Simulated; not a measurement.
Telling isomers of CH8BNO apart by their spectra

These gas-phase data were calculated for one isomer of CH8BNO at B3LYP-D3(BJ)/def2-SVP (harmonic, unscaled wavenumbers; equilibrium rotational constants with average atomic masses):

* rotational constants: 13.58, 4.857, 4.106 GHz
* all wavenumbers above 1500 cm⁻¹: 3897, 3544, 3472, 3166, 3142, 3049, 2417, 2368, 1613

Candidates:

(1) `C[B@H-]([NH3+])O`, a singlet
(2) `C[NH2+][BH2-]O`, a singlet

Question: Which structure fits?

Answer: Candidate (2). 2 modes lie between 3250 and 3800 cm⁻¹, one for each N–H bond, while (1) has 3.

The same quantities for all candidates:

|  | rotational constants (GHz) | wavenumbers above 1500 cm⁻¹ | E above the lowest, B3LYP-D3(BJ)/def2-SVP (kcal/mol) |
| --- | --- | --- | --- |
| (1) | 7.675, 6.959, 4.191 | 3860, 3578, 3560, 3438, 3082, 3050, 2975, 2389, 1619, 1606 | 0.0 |
| (2) | 13.58, 4.857, 4.106 | 3897, 3544, 3472, 3166, 3142, 3049, 2417, 2368, 1613 | 12.2 |

Each candidate is one conformer. Programs: an electronic-structure code.

Cost: 4 timed runs behind this (inputs of 12 atoms) took 19 s to 1.7 min of wall time each, on 2 threads of Arm Neoverse V1. Launch command: `dft run input.yaml --threads 2 --pin off --max-ram 4350MiB --events-out events.jsonl --progress --plain --runs-dir runs`. The hosts were shared with other jobs. The program was a development build.
